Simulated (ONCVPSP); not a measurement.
Logarithmic derivatives: silicon (Si), ONCV

ONCVPSP 4.0.1 input, shortened (lines: element, Z, core and valence counts, functional; n l f; lmax; l rc ep ncon nbas qcut; lloc lpopt rc5 dvloc0; l nproj debl; icmod fcfact rcfact), PBE, scalar-relativistic:

```
  Si 14.00    3    2        4      upf
    1    0    2.00
    2    0    2.00
    2    1    6.00
    3    0    2.00
    3    1    1.00
    1
    0    1.90    0.00    4    7    4.00
    1    1.60    0.00    4    7    5.60
    4    5    1.25    0.00
    0    2    0.70
    1    2    1.80
    2    0.25    1.15
```

The phase is arctan(r·R′/R) of the radial function R(r), unwrapped; energies in Ha, scanned from -2 to 5 Ha. A pole is an energy at which the radial function vanishes at the test radius. The pseudo phase is shifted by a multiple of π to meet the all-electron one at the reference energy, and phase errors are pseudo minus all-electron; the curves can meet again beyond the range given. Levels narrower than the energy grid can be missing from the lists of poles.

Task: For each channel, where are the poles, and over which energies does the pseudopotential scatter like the atom?

Result:

```
channel  radius (bohr)  reference energy (Ha)  poles, all-electron  poles, pseudo  unbroken range about the reference energy with phases within 0.05 rad  phase error 1 Ha above the reference energy (rad)
      s           1.93                  -0.70                 0.87     0.86, 3.08                                                              below 2.3                                             -0.000
      p           1.63                  -0.43                 2.72           2.66                                                              below 3.6                                             -0.001
```

Note: no bound ghost flagged; GHOST(+) flagged for s at 81.8 eV.

Phases in the p channel:

| E (Ha) | all-electron | pseudo |
| --- | --- | --- |
| -1.98 | 1.014 | 1.002 |
| -1.80 | 0.957 | 0.947 |
| -1.62 | 0.887 | 0.879 |
| -1.44 | 0.800 | 0.793 |
| -1.26 | 0.688 | 0.683 |
| -1.08 | 0.544 | 0.540 |
| -0.90 | 0.359 | 0.357 |
| -0.72 | 0.131 | 0.130 |
| -0.54 | -0.128 | -0.128 |
| -0.36 | -0.388 | -0.388 |
| -0.18 | -0.619 | -0.619 |
| 0.00 | -0.806 | -0.807 |
| 0.18 | -0.953 | -0.954 |
| 0.36 | -1.067 | -1.067 |
| 0.54 | -1.156 | -1.156 |
| 0.72 | -1.227 | -1.227 |
| 0.90 | -1.284 | -1.284 |
| 1.08 | -1.332 | -1.332 |
| 1.26 | -1.372 | -1.372 |
| 1.44 | -1.407 | -1.407 |
| 1.62 | -1.437 | -1.437 |
| 1.80 | -1.464 | -1.465 |
| 1.98 | -1.488 | -1.489 |
| 2.16 | -1.511 | -1.512 |
| 2.34 | -1.531 | -1.534 |
| 2.52 | -1.550 | -1.555 |
| 2.70 | -1.569 | -1.575 |
| 2.88 | -1.587 | -1.597 |
| 3.06 | -1.604 | -1.619 |
| 3.24 | -1.621 | -1.643 |
| 3.42 | -1.639 | -1.671 |
| 3.60 | -1.657 | -1.705 |
| 3.78 | -1.676 | -1.748 |
| 3.96 | -1.696 | -1.810 |
| 4.14 | -1.717 | -1.907 |
| 4.32 | -1.741 | -2.095 |
| 4.50 | -1.767 | -2.555 |
| 4.68 | -1.798 | -3.513 |
| 4.86 | -1.833 | -4.116 |

The ONCVPSP run behind this took 1.8 s of wall time on one thread (processor not recorded).
